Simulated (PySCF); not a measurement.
**Dipole moment and polarisability of 2-methoxy-1,3-cyclohexadiene**

2-methoxy-1,3-cyclohexadiene, C7H10O.
Numbering: `[CH3:1][O:2][C:3]1=[CH:4][CH2:5][CH2:6][CH:7]=[CH:8]1` (hydrogens: H9, H10, H11 on C1; H12 on C4; H13, H14 on C5; H15, H16 on C6; H17 on C7; H18 on C8)

Cartesian coordinates in Å at the PBE0-D3(BJ)/def2-SVP level; atoms count from 1:
```
atom  x, y, z in Å
C1     2.8689    0.3466   -0.1865
O2     1.7703    0.0524   -0.9975
C3     0.5478    0.0573   -0.4225
C4     0.2723    0.3111    0.8742
C5    -1.1624    0.3467    1.3269
C6    -2.0464   -0.6096    0.5308
C7    -1.7590   -0.5385   -0.9408
C8    -0.5264   -0.2377   -1.3740
H9     3.7610    0.3019   -0.8245
H10    2.7906    1.3568    0.2550
H11    2.9738   -0.3845    0.6358
H12    1.0575    0.5727    1.5852
H13   -1.5539    1.3792    1.2231
H14   -1.2303    0.1080    2.3995
H15   -3.1096   -0.4070    0.7322
H16   -1.8663   -1.6517    0.8644
H17   -2.5480   -0.7937   -1.6544
H18   -0.2666   -0.2286   -2.4352
```

Level: B3LYP/def2-SVPD (PySCF), static field, nuclei fixed, core orbitals frozen in the response. The polarisability tensor in these axes (au):

```
x   107.50   7.80  -3.90
y     7.80  66.92   4.35
z    -3.90   4.35  89.14
```

**Question.** Diagonalise the tensor; give its mean and Δα, where Δα² is half the sum of the squared differences of the eigenvalues.

**Answer.** Principal values 64.46, 89.69 and 109.42 au; mean 87.86 au = 13.02 Å³ = 14.49 × 10⁻⁴⁰ C²·m²/J; Δα = 39.04 au (44 % of the mean).

**Question.** What is the dipole moment, and where does it point?

**Answer.** (0.18, 0.16, 0.94) D, 0.97 D in size, pointing from the negative to the positive side. Measured along this direction, the outermost atoms are H18 at the negative end and H14 at the positive end.

**Question.** Find the Langevin capture rate constant for NH4+ (18.034 u) meeting this molecule (110.073 u), k = 2.342 × 10⁻⁹ cm³/s × √(α in Å³ / reduced mass in u).

**Answer.** The reduced mass is 15.50 u, so k = 2.15 × 10⁻⁹ cm³/s. The formula leaves out the permanent dipole, which adds to the capture rate.

**Question.** In a dilute gas of rigid molecules at 273 K, how does the orientational term μ²/3kT compare with the electronic polarisability?

**Answer.** In Gaussian units μ²/3kT = 8.30 Å³ against 13.02 Å³, a ratio of 0.64; the Debye molar polarisation (4π/3)N_A(α + μ²/3kT) is 53.8 cm³/mol, leaving out the vibrational part.

**Question.** Refractivity n − 1 of an ideal gas of it at 350 K and 1 atm, from the electronic α?

**Answer.** N = p/kT = 2.0968 × 10¹⁹ cm⁻³, so n − 1 = 2π × N × 13.02 × 10⁻²⁴ cm³ = 1715 × 10⁻⁶ at long wavelengths, for an ideal gas.

Geometry: PBE0-D3(BJ)/def2-SVP, one conformer, isolated molecule.

The run behind these numbers computed excited states as well. Hardware: one thread, Arm Neoverse V2 (aarch64), no GPU, shared host with 32 logical CPUs at a one-minute load of 14. Cost: 54 s wall (with the writing of density and orbital grids), 0.94 GiB resident at most.
